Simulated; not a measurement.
Th67+, 23 electrons, occupied as [Ar] 3d5 (the NIST ground configuration). Calculated with a radial shooting solver on a logarithmic mesh with Libxc functionals: scalar-relativistic Kohn-Sham, PBE, spin-unpolarised, spherical densities, point nucleus.

Unscreened Slater integrals over Kohn-Sham orbitals (hartree).

| integral | value |
|---|---|
| F0(3d,3d) | 6.7854 |
| F2(3d,3d) | 3.5059 |
| F4(3d,3d) | 2.2677 |
| F0(3d,3p) | 6.3158 |
| F2(3d,3p) | 3.0304 |
| G1(3d,3p) | 3.2329 |
| G3(3d,3p) | 2.1662 |
| F0(3d,3s) | 6.3610 |
| G2(3d,3s) | 2.6213 |
| F0(3d,2p) | 8.5913 |
| F2(3d,2p) | 2.5940 |
| G1(3d,2p) | 2.4439 |
| G3(3d,2p) | 1.4064 |
| F0(3p,3p) | 6.0508 |
| F2(3p,3p) | 3.0140 |
| F0(3p,3s) | 6.0759 |
| G1(3p,3s) | 3.9609 |
| F0(3p,2p) | 8.0369 |
| F2(3p,2p) | 2.0471 |
| G0(3p,2p) | 0.82898 |
| G2(3p,2p) | 0.91339 |
| F0(3s,3s) | 6.1152 |
| F0(3s,2p) | 7.9900 |
| G1(3s,2p) | 0.83714 |
| F0(2p,2p) | 16.727 |
| F2(2p,2p) | 7.8598 |

Derived for the open shells (J is the average intra-shell exchange parameter used in DFT+U). 3d: Racah B = F2/49 - 5 F4/441 = 0.04584 hartree, C = 35 F4/441 = 0.1800 hartree, C/B = 3.93, F4/F2 = 0.647, J = (F2 + F4)/14 = 0.4124 hartree.

Cost: the calculation behind this needed 0.08 s (wall time) on one thread (processor not recorded).
